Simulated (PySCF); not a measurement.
## NMR problem set

- geometry: GFN2-xTB
- NMR shieldings at PBE0/pcSseg-1/GIAO
- code: PySCF 2.14
- single conformer, relativity neglected, in vacuum, rapidly exchanging positions averaged

Shifts are taken against calculated references (same method and geometry level): ¹H (σ = 31.72 ppm), ¹³C (σ = 186.93 ppm) vs TMS. Splittings of carbon signals by F and P are missing where no couplings were computed. Where no couplings were computed, multiplicities follow the n + 1 count of equivalent neighbours, and m marks all less simple cases (inequivalent or close neighbours, rings, F or P nearby). Shifts are as computed. Against solution values, carbons near 30 ppm lie about +3 ppm off and those near 130 ppm about +5 ppm; carbons on Cl a further +6 ppm. Of 1309 compounds with measured shifts, 239 miss one by over three times the rms of a fit or turn the order of signals round; such compounds aren't used in these exercises. Carbons bonded to Cl come out too deshielded.

Question: C₇H₈ClFSi. ¹H NMR (500 MHz, computed): δ 6.34 (m, 1H), 6.28 (m, 1H), 5.53 (m, 1H), 4.69 (m, 2H), 1.85 (d, 3H). ¹³C{¹H} NMR (computed): δ 178.8 (C), 161.0 (C), 142.8 (CH), 140.2 (C), 128.1 (CH), 114.2 (CH), 20.4 (CH3). Give a structure.

Answer: `InChI=1S/C7H8ClFSi/c1-2-3-5-6(8)4-10-7(5)9/h2-4H,10H2,1H3/b3-2-`. Rings plus π bonds: 4 (1 ring in the answer). 7 carbon signals for 7 carbons: no two carbons are equivalent. Carbon types of the structure: 3 × C, 3 × CH, 1 × CH3, leaving 2 H on heteroatoms. δC 178.8, 161.0, 140.2: fully substituted alkene carbon. δC 142.8, 128.1, 114.2: alkene CH; an sp2 carbon of a C=C bond. δC 20.4: allylic methyl carbon; aliphatic region, no heteroatom directly attached. δH 1.85: hydrogen on an allylic methyl carbon; allylic position.

This is the structure that produced the data.

Question: C₅H₆F₂O₃. ¹H NMR (400 MHz, computed): δ 7.98 (m, 1H), 7.44 (m, 1H), 5.27 (m, 1H), 5.08 (m, 1H), 4.70 (s, 2H). ¹³C{¹H} NMR (computed): δ 173.3, 148.4, 123.8, 104.6, 66.4. What is it?

Answer: SMILES C=COC(=O)COC(F)F. Rings plus π bonds: 2 (no ring in the answer). 5 carbon signals for 5 carbons: no two carbons are equivalent. Carbon types of the structure: 1 × C, 2 × CH, 2 × CH2, which accounts for all hydrogens. δC 173.3: ester carbonyl carbon; it is a carbonyl in resonance with an O or N lone pair, the region of acids, esters and amides. δC 148.4: alkene carbon bearing oxygen; an sp2 carbon further deshielded by the attached heteroatom. δC 123.8: sp3 CH bonded to 2 F and O; 3 electronegative neighbours deshield it. δC 104.6: β carbon of an enol-ether or enamine type C=C; the O or N lone pair pushes π density onto this β carbon and shields it.

This is the structure that produced the data.

Cost: of two timed runs behind this (PBE0/pcSseg-1 NMR shielding; inputs of 16 to 18 atoms), the shorter needed 31 s of wall time and the longer 1.7 min, on one thread of Arm Neoverse N1 or Arm Neoverse V2. The hosts were shared, so the times are rough.
